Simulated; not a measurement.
`C[SiH2][SiH](C)F` + H₂ → `C[SiH2][SiH2]F` + CH₄ at 500 K and 1 bar (hydrogenolysis of the Si–C bond).

Calculated with an electronic-structure code (gas phase, PBE0-D4/def2-TZVP geometries, no zero-point term in ΔE). CBS: MP2 limit from def2 TZ/QZ plus the TZ coupled-cluster correction, frozen cores. This one scheme is used for every species. One conformer a species, not always the lowest.

| species | CCSD(T)/CBS energy (Eh) | H − E (kJ/mol) | S (J/(mol·K)) |
| --- | --- | --- | --- |
| `C[SiH2][SiH](C)F` | -759.55623 | 328.2 | 473.6 |
| H₂ | -1.17544 | 41.0 | 145.5 |
| `C[SiH2][SiH2]F` | -720.27653 | 241.6 | 418.6 |
| CH₄ | -40.46206 | 135.6 | 206.8 |

H − E and S are ideal-gas, rigid-rotor, harmonic terms from PBE0-D4/def2-TZVP, for one conformer and one mirror image of each species. For small species the MP2-based limit differs from directly extrapolated CCSD(T) by up to some mEh (0.8 for H₂); such offsets cancel only in part. 1 Eh = 2625.50 kJ/mol, R = 8.31446 J/(mol·K).

**Question.** By hand: ΔE, ΔH, ΔS and ΔG.

**Answer.** ΔE = (-720.27653) + (-40.46206) − (-759.55623) − (-1.17544) = -0.00692 Eh = -18.2 kJ/mol. Δ(H − E) = 241.6 + 135.6 − 328.2 − 41.0 = 8.0, so ΔH = -10.2 kJ/mol. ΔS = 418.6 + 206.8 − 473.6 − 145.5 = 6.3 J/(mol·K). ΔG = -10.2 − 500 × (6.3)/1000 = -13.3 kJ/mol.

**Question.** By hand: the equilibrium constant, and the temperature at which ΔG would vanish if ΔH and ΔS stayed fixed.

**Answer.** log₁₀ K = −ΔG/(RT ln 10) = 1.4. ΔH and −TΔS have one sign here, so there is no such temperature.

The number of gas molecules stays the same, so ΔS is small and ΔH decides. A doubt of 5 kJ/mol in ΔE shifts log₁₀ K by 0.5 here. Other conformers and mirror images would add mixing entropy, several J/(mol·K) or more a flexible species. Modes under 60 cm⁻¹, often nearly free rotors, make the harmonic entropy too high. These are equilibria of isolated gas molecules and say nothing of rates. Largest T1 diagnostic: 0.012 (customary marks: 0.02 for closed shells, 0.045 for open ones).

ΔS is within the doubt of such terms, so its sign, and with it that verdict, could turn.

Wall-clock times of runs on species here (2 to 14 atoms): PBE0-D4/def2-TZVP relaxation (4 runs), 0.15 to 19 s each; PBE0-D4/def2-TZVP vibrational analysis (4 runs), 0.15 s to 1.8 min each. They ran on 2 to 4 threads of AMD EPYC 7B13 or AMD EPYC 9R45 (where recorded). Some hosts were shared, so the times are rough. The program was a development build.
